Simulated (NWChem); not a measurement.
|  | SMILES | formula | geometry optimised at |
|---|---|---|---|
| A | C(=C(N)[SiH3])=C | C3H7NSi | PBE0/def2-SVP |
| B | [O]=[Mo]([F])(=[S])[Cl] | MoSOClF | PBE0/def2-SVP |
| C | S(=O)(F)F | SOF2 | PBE0/def2-SVP |
| D | [SH][Mo]([F])(=[NH])=[S] | MoNH2S2F | PBE0/def2-SVP |

Question: Rank by dipole moment, lowest first, as NWChem gives it at TPSSh/def2-SVP; def2 core potentials past Kr. Flexible species stand in one conformer each, which need not be the lowest.

Answer: B (0.73 D), A (1.38 D), C (1.74 D), D (2.80 D)
